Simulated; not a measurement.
`BSC(=N)[SiH3]` + H₂O → `BO` + `N=C([SiH3])S`  (formal hydrolysis of a B–S bond)

Calculated with an electronic-structure code (gas phase, PBE0-D4/def2-TZVP geometries, no zero-point term in ΔE). CBS: MP2 limit from def2 TZ/QZ plus the TZ coupled-cluster correction, frozen cores. This one scheme is used for every species. Functionals use def2-TZVPP. B3LYP here is the variant with VWN-RPA as its local correlation; programs differ in this. One conformer a species, not always the lowest.

`BSC(=N)[SiH3]`:

Cartesian coordinates in Å:
```
B 1.813 0.669 -0.862
S 0.200 0.830 -1.546
C -0.948 0.084 -0.379
N -2.187 0.067 -0.631
Si -0.385 -0.704 1.258
H 2.700 1.117 -1.517
H 2.000 0.144 0.190
H -2.422 0.506 -1.526
H 0.292 0.310 2.105
H -1.613 -1.197 1.918
H 0.549 -1.825 0.989
```

H₂O:

Cartesian coordinates in Å:
```
O -0.004 0.389 0.020
H 0.290 -0.229 0.694
H -0.286 -0.160 -0.714
```

`BO`:

Z-matrix (Å, degrees):
```
B
O 1 1.348
H 1 1.196 2 116.8
H 1 1.202 2 120.7 3 -180.0
H 2 0.961 1 113.5 3 180.0
```

`N=C([SiH3])S`:

Cartesian coordinates in Å:
```
N -0.488 1.583 -0.814
C -0.499 0.462 -0.225
Si 1.154 -0.383 0.148
S -1.993 -0.334 0.322
H -1.419 1.980 -0.958
H 1.395 -0.309 1.613
H 2.233 0.293 -0.604
H 1.050 -1.816 -0.235
H -1.434 -1.476 0.753
```

| level | ΔE (kJ/mol) |
| --- | --- |
| B3LYP-D4 | -49.9 |
| HF/def2-QZVPP | -66.1 |

(1) What does CCSD(T)/CBS give? (Estimate.)

Largest T1 diagnostic among the species: 0.015.

## Answers

(1) The calculation gave: -41.0 kJ/mol. The listed levels differ from it by -8.9, -25.1 kJ/mol.

In def2-TZVPP, CCSD(T) changes the Hartree–Fock value by +20.5 kJ/mol (the triples alone add +3.7 kJ/mol) and MP2 changes it by +23.0 kJ/mol. The D4 term adds +7.6 kJ/mol with B3LYP and +4.2 kJ/mol with PBE0; it sums over pairs of atoms, weighted by their polarisabilities, and B3LYP, whose exchange is more repulsive, gets the larger term.

CCSD(T)/CBS has its own doubt, a few kJ/mol and more with outer-core shells, so smaller differences from it don't rank the levels.

Wall-clock times of runs on species here (3 to 11 atoms): PBE0-D4/def2-TZVPP single point (4 runs), 0.2 to 3.2 s each on 2 to 4 threads; PBE0-D4/def2-TZVP vibrational analysis (3 runs), 0.8 s to 2.1 min each on 2 threads; MP2/def2-QZVPP single point (2 runs), 20 to 39 s each on 2 to 4 threads; PBE0-D4/def2-TZVP relaxation (4 runs), 0.8 to 90 s each on 2 to 4 threads. They ran on AMD EPYC 7B13 or Intel Xeon Platinum 8488C (where recorded). Some hosts were shared with other jobs. The program was a development build.
